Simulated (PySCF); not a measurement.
Basis-set dependence of population analyses: `C=C[SiH](O)O`

Compound: C2H6O2Si.
Cartesian coordinates in Å at the PBE0-D3(BJ)/def2-SVP level; atoms count from 1:
```xyz
11
C2H6O2Si angstrom
C      1.5939    0.9354   -0.1519
C      1.0703   -0.2943   -0.0885
Si    -0.7562   -0.5496    0.1051
O     -1.5469    0.9159    0.1892
O     -1.2860   -1.3542   -1.2416
H      0.9545    1.8241   -0.0999
H      2.6695    1.1120   -0.2654
H      1.7438   -1.1591   -0.1478
H     -1.0671   -1.3289    1.3468
H     -1.6643    1.2902    1.0664
H     -2.2305   -1.5293   -1.2875
```

PBE0 throughout (PySCF), one geometry, spherical d and f functions. Geometry: PBE0-D3(BJ)/def2-SVP, one conformer, isolated molecule. Atoms taken as equivalent share a column and are averaged. The first 7 of 9 kinds of atom are listed.

Mulliken charges (e):

```json
{"basis": "STO-3G", "functions": "35", "C1": "-0.168", "C2": "-0.270", "Si3": "+0.883", "O4/O5": "-0.449", "H6": "+0.077", "H7": "+0.077", "H8": "+0.074"}
{"basis": "6-31G", "functions": "61", "C1": "-0.305", "C2": "-0.443", "Si3": "+1.140", "O4/O5": "-0.793", "H6": "+0.181", "H7": "+0.168", "H8": "+0.187"}
{"basis": "pcSseg-0", "functions": "61", "C1": "-0.360", "C2": "-0.819", "Si3": "+1.499", "O4/O5": "-0.835", "H6": "+0.223", "H7": "+0.229", "H8": "+0.250"}
{"basis": "6-31G*", "functions": "86", "C1": "-0.361", "C2": "-0.326", "Si3": "+0.868", "O4/O5": "-0.738", "H6": "+0.185", "H7": "+0.175", "H8": "+0.183"}
{"basis": "cc-pVDZ", "functions": "104", "C1": "-0.037", "C2": "-0.216", "Si3": "+0.624", "O4/O5": "-0.353", "H6": "+0.048", "H7": "+0.048", "H8": "+0.034"}
{"basis": "def2-SVP", "functions": "104", "C1": "-0.070", "C2": "-0.293", "Si3": "+0.762", "O4/O5": "-0.413", "H6": "+0.057", "H7": "+0.058", "H8": "+0.061"}
{"basis": "aug-cc-pVDZ", "functions": "173", "C1": "+0.665", "C2": "+0.439", "Si3": "+1.135", "O4/O5": "-0.713", "H6": "-0.400", "H7": "-0.362", "H8": "-0.531"}
{"basis": "6-311+G(2d,p)", "functions": "179", "C1": "-0.329", "C2": "-0.317", "Si3": "+1.237", "O4/O5": "-0.710", "H6": "+0.144", "H7": "+0.124", "H8": "+0.111"}
{"basis": "def2-TZVP", "functions": "197", "C1": "-0.250", "C2": "-0.254", "Si3": "+0.595", "O4/O5": "-0.528", "H6": "+0.142", "H7": "+0.130", "H8": "+0.122"}
{"basis": "cc-pVTZ", "functions": "238", "C1": "-0.236", "C2": "-0.210", "Si3": "+0.513", "O4/O5": "-0.356", "H6": "+0.120", "H7": "+0.124", "H8": "+0.109"}
{"basis": "IGLO-III", "functions": "244", "C1": "-0.192", "C2": "-0.346", "Si3": "+1.196", "O4/O5": "-0.631", "H6": "+0.101", "H7": "+0.108", "H8": "+0.063"}
```

IAO charges (e):

```csv
basis,functions,C1,C2,Si3,O4/O5,H6,H7,H8
STO-3G,35,-0.252,-0.407,+1.114,-0.587,+0.126,+0.130,+0.133
6-31G,61,-0.265,-0.440,+1.166,-0.753,+0.155,+0.155,+0.164
pcSseg-0,61,-0.252,-0.454,+1.196,-0.738,+0.146,+0.148,+0.161
6-31G*,86,-0.255,-0.463,+1.299,-0.780,+0.147,+0.145,+0.154
cc-pVDZ,104,-0.260,-0.459,+1.286,-0.777,+0.147,+0.146,+0.155
def2-SVP,104,-0.251,-0.459,+1.298,-0.774,+0.142,+0.142,+0.152
aug-cc-pVDZ,173,-0.269,-0.466,+1.300,-0.799,+0.152,+0.152,+0.161
"6-311+G(2d,p)",179,-0.268,-0.475,+1.332,-0.807,+0.153,+0.152,+0.161
def2-TZVP,197,-0.268,-0.478,+1.346,-0.807,+0.152,+0.151,+0.160
cc-pVTZ,238,-0.268,-0.474,+1.333,-0.803,+0.152,+0.151,+0.160
IGLO-III,244,-0.270,-0.477,+1.343,-0.810,+0.153,+0.152,+0.161
```

Hirshfeld charges (e):

| basis | functions | C1 | C2 | Si3 | O4/O5 | H6 | H7 | H8 |
| --- | --- | --- | --- | --- | --- | --- | --- | --- |
| STO-3G | 35 | -0.061 | -0.120 | +0.543 | -0.282 | +0.023 | +0.024 | +0.020 |
| 6-31G | 61 | -0.067 | -0.141 | +0.458 | -0.333 | +0.048 | +0.051 | +0.054 |
| pcSseg-0 | 61 | -0.070 | -0.140 | +0.481 | -0.328 | +0.041 | +0.048 | +0.043 |
| 6-31G* | 86 | -0.068 | -0.140 | +0.415 | -0.310 | +0.046 | +0.048 | +0.052 |
| cc-pVDZ | 104 | -0.073 | -0.143 | +0.434 | -0.300 | +0.042 | +0.047 | +0.048 |
| def2-SVP | 104 | -0.075 | -0.144 | +0.441 | -0.304 | +0.042 | +0.048 | +0.047 |
| aug-cc-pVDZ | 173 | -0.081 | -0.153 | +0.461 | -0.311 | +0.046 | +0.052 | +0.052 |
| 6-311+G(2d,p) | 179 | -0.077 | -0.151 | +0.455 | -0.311 | +0.045 | +0.051 | +0.051 |
| def2-TZVP | 197 | -0.078 | -0.149 | +0.445 | -0.309 | +0.045 | +0.051 | +0.051 |
| cc-pVTZ | 238 | -0.078 | -0.147 | +0.446 | -0.307 | +0.044 | +0.050 | +0.050 |
| IGLO-III | 244 | -0.082 | -0.148 | +0.447 | -0.307 | +0.044 | +0.051 | +0.050 |

ESP-fitted charges (e):

| basis | functions | C1 | C2 | Si3 | O4/O5 | H6 | H7 | H8 |
| --- | --- | --- | --- | --- | --- | --- | --- | --- |
| STO-3G | 35 | -0.140 | -0.322 | +0.968 | -0.566 | +0.068 | +0.083 | +0.101 |
| 6-31G | 61 | -0.194 | -0.459 | +1.075 | -0.819 | +0.136 | +0.143 | +0.200 |
| pcSseg-0 | 61 | -0.216 | -0.501 | +1.179 | -0.801 | +0.137 | +0.152 | +0.201 |
| 6-31G* | 86 | -0.279 | -0.288 | +0.731 | -0.634 | +0.151 | +0.149 | +0.159 |
| cc-pVDZ | 104 | -0.268 | -0.276 | +0.714 | -0.595 | +0.141 | +0.141 | +0.151 |
| def2-SVP | 104 | -0.243 | -0.315 | +0.796 | -0.623 | +0.134 | +0.136 | +0.154 |
| aug-cc-pVDZ | 173 | -0.325 | -0.248 | +0.729 | -0.597 | +0.166 | +0.158 | +0.151 |
| 6-311+G(2d,p) | 179 | -0.326 | -0.278 | +0.771 | -0.629 | +0.172 | +0.163 | +0.162 |
| def2-TZVP | 197 | -0.324 | -0.262 | +0.743 | -0.614 | +0.166 | +0.160 | +0.156 |
| cc-pVTZ | 238 | -0.313 | -0.257 | +0.721 | -0.591 | +0.159 | +0.156 | +0.151 |
| IGLO-III | 244 | -0.322 | -0.249 | +0.714 | -0.596 | +0.164 | +0.158 | +0.151 |

Some averages cover members that differ in this geometry, most widely: O4/O5, ESP-fitted in STO-3G -0.584 to -0.549; O4/O5, Mulliken in aug-cc-pVDZ -0.731 to -0.696; O4/O5, ESP-fitted in pcSseg-0 -0.815 to -0.788; O4/O5, Mulliken in def2-SVP -0.426 to -0.399 e.

Q: Which scheme is steadiest as the basis changes?

A: Largest range over the bases for any column: Hirshfeld 0.13 e, IAO 0.23 e, ESP-fitted 0.47 e, Mulliken 1.26 e. Hirshfeld charges move least and Mulliken charges most, counted in e. Without the minimal STO-3G basis the ranges are Hirshfeld 0.07, IAO 0.18, ESP-fitted 0.47, Mulliken 1.26 e.

Q: How much do the charges still move between the two largest bases, cc-pVTZ and IGLO-III?

A: At most, over all atoms: Mulliken 0.683 e, IAO 0.010 e, Hirshfeld 0.006 e, ESP-fitted 0.008 e.

Q: What do the same runs give for the total energy, the frontier levels and the dipole moment?

A: 
```
        basis  energy (Eh)  HOMO (eV)  LUMO (eV)  μ (D)
       STO-3G    -512.9885      -4.16       3.42   1.85
        6-31G    -519.2926      -7.92      -0.16   2.66
     pcSseg-0    -518.5526      -8.11      -0.27   2.43
       6-31G*    -519.4119      -7.74      -0.06   1.90
      cc-pVDZ    -519.4478      -7.85      -0.23   1.71
     def2-SVP    -519.1812      -7.92      -0.27   1.79
  aug-cc-pVDZ    -519.4778      -8.03      -0.69   1.65
6-311+G(2d,p)    -519.5417      -8.05      -0.68   1.77
    def2-TZVP    -519.5666      -8.02      -0.55   1.71
      cc-pVTZ    -519.5574      -7.98      -0.46   1.62
     IGLO-III    -519.5730      -8.03      -0.61   1.65
```

The dipole is fixed by the density alone, so its range of 1.04 D shows that the density itself changes with the basis, not only its division among atoms.

Cost: 11 timed runs behind this (inputs of 11 atoms) took 1.2 to 23 s of wall time each (median 7 s), on one thread of AMD EPYC 9R45 or Arm Neoverse V2. Of these: PBE0/STO-3G NMR shielding, 1.2 s; PBE0/pcSseg-0 NMR shielding, 3.6 s; PBE0/def2-SVP NMR shielding, 6.2 s; PBE0/aug-cc-pVDZ NMR shielding, 14 s; PBE0/def2-TZVP NMR shielding, 17 s; PBE0/cc-pVTZ NMR shielding, 23 s. Each time covers all that its run computed. The hosts were shared with other jobs, which can slow a run.
